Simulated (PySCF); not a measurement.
# Electron correlation in Zn (zinc, neutral)

[Ar] 3d10 4s1 4p1, high-spin 3P determinant (an excited configuration). Computed with PySCF 2.14 in x2c-TZVPPall (6s5p4d2f1g, 64 functions), with scalar relativity by spin-free X2C-1e. Frozen: [Ar]; 12 electrons correlated.

```tsv
level	correlation energy (mhartree)
CCSD	-417.59
(T)	-11.43
CCSD(T)	-429.02
```

Diagnostics: T1 = 0.013, D1 = 0.0392, largest double amplitude 0.040.

Cost of the coupled-cluster step: roughly 18 core-seconds, for 12 correlated electrons.

The basis was made for the ground configuration and has no added diffuse functions, which can raise the energy of the promoted electron.
